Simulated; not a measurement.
# One molecule, several partners

SO₂ beside different partners, each pair relaxed from a docking trial to one local arrangement, named by its closest contact against the van der Waals radii; a more strongly bound one may exist. Pairs that react, share a proton or have a doubtful reference are left out. Counterpoise interaction energies from the frozen fragments; negative means bound. Gas-phase electronic energies, without zero-point energy, by CCSD(T) at an estimated basis limit (MP2 extrapolated from triple and quadruple zeta, plus CCSD(T) − MP2 in triple zeta); the program, def2-TZVPPD and QZVPPD, frozen cores, on PBE0-D4/def2-TZVP structures. Extrapolation: Hartree–Fock as exp(−7.88 √X), correlation as X^−2.97.

```json
{"partner": "H₂", "closest contact, atom of SO₂ first (Å)": "O···H 2.84", "interaction energy (kJ/mol)": "-1.7"}
{"partner": "NH₃", "closest contact, atom of SO₂ first (Å)": "S···N 2.52", "interaction energy (kJ/mol)": "?"}
{"partner": "HF", "closest contact, atom of SO₂ first (Å)": "O···H 1.84", "interaction energy (kJ/mol)": "-18.1"}
{"partner": "NH₄⁺", "closest contact, atom of SO₂ first (Å)": "O···H 1.70", "interaction energy (kJ/mol)": "-62.8"}
{"partner": "CH₂O (SMILES C=O)", "closest contact, atom of SO₂ first (Å)": "S···O 2.62", "interaction energy (kJ/mol)": "-21.3"}
{"partner": "HCN", "closest contact, atom of SO₂ first (Å)": "O···H 2.18", "interaction energy (kJ/mol)": "-11.7"}
```

**Question.** What is the interaction energy with NH₃? (To be estimated.)

**Answer.** By the calculation: -21.8 kJ/mol. It counts from the two fragments frozen as in the pair.

T1 diagnostic: at most 0.022. The restricted Hartree–Fock reference is unstable towards an unrestricted one at one or more of these structures.

For scale, one of the runs: CCSD(T)/def2-TZVPPD, 242 basis functions, launched by `dft run in.yaml --threads 4 --pin off --events-out ev --progress --plain --max-ram 9574MiB`. Time: 2.8 min of wall clock on 4 CPU threads of an Arm Neoverse V1; the host was shared. Peak host memory: 4.9 GiB.
